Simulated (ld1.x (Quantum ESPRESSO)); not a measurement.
# Scattering properties, PAW potential for vanadium (V)

```json
{"Element": "vanadium (V)", "Generator": "ld1.x (Quantum ESPRESSO) 7.5", "Type": "PAW", "Functional": "revPBE", "Relativity": "fully relativistic", "Frozen core": "[Ne] 3s2", "Valence charge": "11", "Reference configuration": "3p6 3d3 4s1.5 4p0 (charge +0.5)", "Partial waves": "4s (bound): rcut 1.75, rcutus 2.45 bohr; 4s channel at 1.75 Ry: rcut 1.75, rcutus 2.45 bohr; 3p (bound): rcut 1.40, rcutus 1.85 bohr; 4p (bound, empty): rcut 1.40, rcutus 1.85 bohr; 3d (bound): rcut 1.45, rcutus 2.00 bohr; 3d channel at -0.25 Ry: rcut 1.45, rcutus 2.00 bohr", "Local potential": "all-electron potential smoothed inside 1.60 bohr (lloc = -2)", "Core correction": "Bessel-smoothed model core inside 0.95 bohr", "Augmentation charge": "PSQ, radius 1.60 bohr"}
```

Open shells are filled in proportion to 2j + 1 (rel_dist='average').

The phase is arctan(r·u′/u) with u = r·R(r), unwrapped; energies in Ry, scanned from -6 to 5 Ry. A pole is an energy at which the radial function vanishes at the test radius. The pseudo phase is shifted by a multiple of π to meet the all-electron one at the reference energy, and phase errors are pseudo minus all-electron; the curves can meet again beyond the range given. Levels narrower than the energy grid can be missing from the lists of poles.

**Question.** For each channel, where are the poles, and over which energies does the pseudopotential scatter like the atom?

**Answer.**

| channel | radius (bohr) | reference energy (Ry) | poles, all-electron | poles, pseudo | unbroken range about the reference energy with phases within 0.05 rad | phase error 1 Ry above the reference energy (rad) |
| --- | --- | --- | --- | --- | --- | --- |
| s | 2.64 | -0.56 | -5.42, 1.77 | 1.77 | -5.3 to 2.5 | -0.001 |
| p1/2 | 2.64 | -0.29 | -3.51, 2.67 | -3.51, 2.65 | the whole range | -0.001 |
| p3/2 | 2.64 | -0.29 | -3.44, 2.71 | -3.44, 2.69 | the whole range | -0.001 |
| d3/2 | 2.64 | -0.64 | -0.43, 4.15 | -0.43, 4.25 | the whole range | +0.000 |
| d5/2 | 2.64 | -0.64 | -0.42, 4.16 | -0.42, 4.26 | the whole range | +0.000 |

The ghost test of this file was not conclusive.

Phases in the d5/2 channel:

| E (Ry) | all-electron | pseudo |
| --- | --- | --- |
| -6.00 | 1.414 | 1.414 |
| -5.48 | 1.406 | 1.406 |
| -4.96 | 1.397 | 1.397 |
| -4.44 | 1.387 | 1.387 |
| -3.92 | 1.375 | 1.375 |
| -3.40 | 1.359 | 1.359 |
| -2.88 | 1.338 | 1.338 |
| -2.36 | 1.309 | 1.309 |
| -1.84 | 1.263 | 1.263 |
| -1.32 | 1.164 | 1.164 |
| -0.80 | 0.381 | 0.381 |
| -0.28 | -1.683 | -1.683 |
| 0.24 | -1.884 | -1.884 |
| 0.76 | -2.096 | -2.096 |
| 1.28 | -2.622 | -2.618 |
| 1.80 | -3.777 | -3.765 |
| 2.32 | -4.330 | -4.322 |
| 2.84 | -4.524 | -4.518 |
| 3.36 | -4.622 | -4.615 |
| 3.88 | -4.685 | -4.677 |
| 4.40 | -4.734 | -4.724 |
| 4.92 | -4.779 | -4.764 |

The calculation behind this took 1.6 s of wall time on one thread (processor not recorded).
